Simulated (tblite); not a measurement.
Species: C6H5F2 (doublet state).
Structure used (GFN2-xTB), in Å, numbered top down from 1:
```
atom  x, y, z in Å
C1     2.5804    0.5250   -0.7554
C2     1.7090   -0.2883   -0.2667
C3     0.8187   -1.1369    0.2353
C4    -0.5485   -0.8667    0.4320
C5    -1.1444    0.3634    0.1192
C6    -2.4516    0.6386    0.2978
F7    -3.3609   -0.2020    0.7897
F8    -3.0217    1.8071    0.0079
H9     2.7894    0.5775   -1.8148
H10    3.1561    1.1960   -0.1335
H11    1.1730   -2.1214    0.5172
H12   -1.1685   -1.6466    0.8459
H13   -0.5353    1.1546   -0.2922
```

Level: GFN2-xTB in tblite, geometry and Hessian alike; calculated harmonic values, unscaled, isolated species. Against measured fundamentals such values can be off by several per cent, at times by over 20. One conformer, not necessarily the lowest. Open shells enter through the occupations alone, without spin polarisation, and single modes of such species can be off by tens of per cent.

Harmonic wavenumbers (cm⁻¹): 66.9, 83.5, 163.3, 163.8, 253.8, 309.8, 322.6, 419.1, 426.8, 502.4, 512.5, 648.9, 746.1, 851.4, 855.2, 900.6, 901.6, 939.3, 1006.9, 1138.1, 1148.2, 1234.8, 1240.7, 1322.8, 1408.0, 1413.7, 1610.5, 2000.4, 3031.3, 3031.6, 3037.9, 3092.1, 3106.1.

A = 4933, B = 903.7, C = 767.7 MHz; mass 115.036 u (most abundant isotopes); point group Cs, symmetry number 1; spin multiplicity 2.

Task: Zero-point energy?

Result: Half the sum of the wavenumbers: 18945 cm⁻¹ = 226.63 kJ/mol.

Task: Give the ideal-gas entropy at 298.15 K and 1 bar in the rigid-rotor, harmonic-oscillator model (classical rotation).

Result: Translation 168.04, rotation 121.05, vibration 92.76, spin (R ln 2) 5.76: S = 387.6 J/(mol K).

Task: And Cp and H(298.15 K) − H(0)?

Result: Cp = 133.40 J/(mol K), of which vibrations give 100.14 (their classical limit is 33 R = 274.4); H(298.15 K) − H(0) = 25.01 kJ/mol without the zero-point energy, 15.10 from vibrations.

Task: Which modes carry the vibrational entropy at 298.15 K?

Result: 66.9 cm⁻¹: 17.75; 83.5 cm⁻¹: 15.93; 163.3 cm⁻¹: 10.51; 163.8 cm⁻¹: 10.48; 253.8 cm⁻¹: 7.13; 309.8 cm⁻¹: 5.70 J/(mol K); the other 27 give 25.26 together.

Task: Blend soft modes into free rotors: weight 1/[1 + (100 cm⁻¹/ν̃)⁴] for the oscillator and the rest for a rotor with moment μB/(μ + B), μ = h/(8π²ν), B = 10⁻⁴⁴ kg m². What vibrational entropy results?

Result: 87.07 J/(mol K) in place of 92.76, which changes −T·S at 298.15 K by +1.70 kJ/mol.

Task: How do the functions run with temperature in this model?

Result: 
```
T (K)  S (J/(mol K))  Cp (J/(mol K))  H − H(0) (kJ/mol)  G − H(0) (kJ/mol)  ln q(vib)
  150          313.9            85.8               8.70             -38.37       2.06
  250          365.4           118.6              18.94             -72.42       4.08
  400          430.9           161.5              40.07            -132.27       7.13
  600          504.5           201.6              76.68            -226.04      11.05
  900          593.7           237.5             143.05            -391.31      16.41
```

q(vib) and H(0) count from the zero-point level.

Hindered rotation and anharmonicity are outside this model. Other conformers, if any are populated, would add a mixing term that is left out.

The GFN2-xTB harmonic vibrations run behind this (13 atoms in its input) needed 0.24 s (wall time) on one thread of Arm Neoverse V2, with a peak memory of 0.17 GiB. The host was shared with other jobs.
